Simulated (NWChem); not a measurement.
# BH$_{5}$S; SMILES of its parts B.S

```xyz
7

B      0.0095    -1.4340     0.0000
H      0.6165    -1.6560     1.0165
H      0.6165    -1.6560    -1.0165
H     -1.1625    -1.6971     0.0000
S      0.0887     0.6370     0.0000
H     -0.7689     0.9938     0.9811
H     -0.7689     0.9938    -0.9811
```
Atoms are numbered in this order, from 1.

Computed with NWChem. Pople sets run with spherical d functions. Coordinates come from a B3LYP/6-31G* (spherical d) optimisation. B3LYP is NWChem's, with the RPA form of VWN correlation. Ions are spin-unrestricted doublets at the neutral geometry; other ion states weren't tried.

```
level              vertical ionisation energy, ΔSCF (eV)  −ε(HOMO) (eV)  ΔSCF minus −ε(HOMO) (eV)
-----------------  -------------------------------------  -------------  ------------------------
B3LYP/6-31+G*                                      10.92           8.20                      2.72
PBE/6-31+G*                                        10.61           7.02                      3.59
M06-2X/6-31+G*                                     11.13           9.69                      1.44
BHandHLYP/6-31+G*                                  11.07           9.72                      1.35
```
